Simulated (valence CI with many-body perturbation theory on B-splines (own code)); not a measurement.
**Level structure of Db⁶⁵⁺**

Level of theory: configuration interaction combined with many-body perturbation theory (CI+MBPT): four valence electrons over a frozen Dirac-Fock core [Kr], radial functions for each j: 7 s, 7 p, 8 d, 6 f, 4 g, 1 h, with the one-electron correlation potential Σ1, the two-electron term Σ2, the three-electron term Σ3, Breit, model QED; selected CI, second order for the rest, scaled by the run's own slope (own B-spline code, finite nucleus).

The last digits are not significant, and no measured levels were compared; by estimate large intervals hold to a few tenths of a per cent, small ones and those within an open d or f shell to about a per cent. Excitations out of the core, of the other parity, are not computed and may begin above about 228 eV (a cautious bound); beyond it only levels of the ground parity were kept, without lifetimes.

Levels 1 to 31 of 31, with energies above the lowest level, (4d3/2^4) J=0. "Leading %" is the weight of the configuration and term that name the level; weights of strongly mixed levels are sums over their largest components and can fall short. In the jj column 3d3/2^4 stands for four electrons in 3d with j = 3/2. Lifetimes count E1, E2, E3, M1 and M2 decay at the calculated energies, and are blank where another channel may lead or the interval is too uncertain; long ones can be off by a factor of two.

| No. | Configuration | Term | J | E (cm⁻¹) | Leading % | Lifetime | g | Second component | Leading jj |
| --- | --- | --- | --- | --- | --- | --- | --- | --- | --- |
| 1 | 4d4 | 3P | 0 | 0 | 62 |  |  | 22 % 4d4 5D | 4d3/2^4 (100 %) |
| 2 | 4d4 | 5D | 1 | 876010 | 52 | 65.9 ns | 1.491 | 48 % 4d4 3P | 4d3/2^3 4d5/2 (100 %) |
| 3 | 4d4 | 1G | 4 | 940920 | 27 |  | 1.046 | 27 % 4d4 3F | 4d3/2^3 4d5/2 (100 %) |
| 4 | 4d4 | 1D | 2 | 961250 | 22 | 27.6 μs | 1.164 | 22 % 4d4 5D | 4d3/2^3 4d5/2 (99 %) |
| 5 | 4d4 | 3F | 3 | 975570 | 32 |  | 1.084 | 20 % 4d4 3G | 4d3/2^3 4d5/2 (99 %) |
| 6 | 4d4 | 5D | 2 | 1793500 | 62 | 40.9 ns | 1.354 | 15 % 4d4 3P | 4d3/2^2 4d5/2^2 (99 %) |
| 7 | 4d4 | 5D | 0 | 1798100 | 68 | 32.0 ns |  | 25 % 4d4 1S | 4d3/2^2 4d5/2^2 (100 %) |
| 8 | 4d4 | 3H | 4 | 1816400 | 41 | 65.7 ns | 1.127 | 30 % 4d4 5D | 4d3/2^2 4d5/2^2 (100 %) |
| 9 | 4d4 | 5D | 3 | 1824400 | 46 | 66.0 ns | 1.195 | 25 % 4d4 3G | 4d3/2^2 4d5/2^2 (99 %) |
| 10 | 4d4 | 3H | 5 | 1844000 | 65 |  | 1.081 | 35 % 4d4 3G | 4d3/2^2 4d5/2^2 (100 %) |
| 11 | 4d4 | 1I | 6 | 1862300 | 57 |  | 1.060 | 42 % 4d4 3H | 4d3/2^2 4d5/2^2 (100 %) |
| 12 | 4d4 | 3D | 1 | 1872500 | 47 |  | 1.013 | 37 % 4d4 3P | 4d3/2^2 4d5/2^2 (99 %) |
| 13 | 4d4 | 3F | 3 | 1882400 | 45 |  | 1.031 | 25 % 4d4 3G | 4d3/2^2 4d5/2^2 (100 %) |
| 14 | 4d4 | 3G | 4 | 1892000 | 49 |  | 1.030 | 42 % 4d4 1G | 4d3/2^2 4d5/2^2 (100 %) |
| 15 | 4d4 | 3F | 2 | 1899800 | 35 |  | 1.060 | 29 % 4d4 3P | 4d3/2^2 4d5/2^2 (99 %) |
| 16 | 4d4 | 3F | 2 | 1964200 | 56 |  | 0.949 | 27 % 4d4 3P | 4d3/2^2 4d5/2^2 (99 %) |
| 17 | 4d4 | 3F | 4 | 1989900 | 64 |  | 1.164 | 32 % 4d4 1G | 4d3/2^2 4d5/2^2 (100 %) |
| 18 | 4d4 | 1D | 2 | 2060600 | 56 |  | 1.071 | 21 % 4d4 3P | 4d3/2^2 4d5/2^2 (99 %) |
| 19 | 4d4 | 1S | 0 | 2153100 | 62 |  |  | 38 % 4d4 3P | 4d3/2^2 4d5/2^2 (98 %) |
| 20 | 4d4 | 5D | 4 | 2737900 | 44 |  | 1.183 | 23 % 4d4 3H | 4d3/2 4d5/2^3 (99 %) |
| 21 | 4d4 | 5D | 3 | 2742000 | 40 |  | 1.242 | 37 % 4d4 3F | 4d3/2 4d5/2^3 (99 %) |
| 22 | 4d4 | 3D | 1 | 2768300 | 40 |  | 1.090 | 31 % 4d4 3P | 4d3/2 4d5/2^3 (99 %) |
| 23 | 4d4 | 3G | 5 | 2780400 | 65 |  | 1.131 | 35 % 4d4 3H | 4d3/2 4d5/2^3 (100 %) |
| 24 | 4d4 | 3H | 6 | 2784200 | 57 |  | 1.085 | 42 % 4d4 1I | 4d3/2 4d5/2^3 (100 %) |
| 25 | 4d4 | 3F | 2 | 2819300 | 45 |  | 1.045 | 34 % 4d4 3P | 4d3/2 4d5/2^3 (99 %) |
| 26 | 4d4 | 3D | 3 | 2829600 | 37 |  | 1.081 | 27 % 4d4 1F | 4d3/2 4d5/2^3 (100 %) |
| 27 | 4d4 | 1S | 0 | 2864600 | 61 |  |  | 34 % 4d4 3P | 4d3/2 4d5/2^3 (98 %) |
| 28 | 4d4 | 3P | 1 | 2903800 | 84 |  | 1.365 | 12 % 4d4 3D | 4d3/2 4d5/2^3 (100 %) |
| 29 | 4d4 | 3F | 3 | 2906400 | 61 |  | 1.053 | 34 % 4d4 1F | 4d3/2 4d5/2^3 (100 %) |
| 30 | 4d4 | 1G | 4 | 2908400 | 59 |  | 1.050 | 25 % 4d4 3F | 4d3/2 4d5/2^3 (99 %) |
| 31 | 4d4 | 1D | 2 | 2922200 | 48 |  | 1.114 | 27 % 4d4 3P | 4d3/2 4d5/2^3 (98 %) |

The ionisation energy to 4d3 2D_3/2 of the next ion comes out as 4621.3 eV (NIST: 4620 ± 30 eV (theoretical)). All 31 levels together are meant to be complete up to 1837400 cm⁻¹.

The calculation behind this took 43 s of wall time on one thread of Intel Xeon at 2.3 GHz. The host was shared with other jobs, which can slow a run.
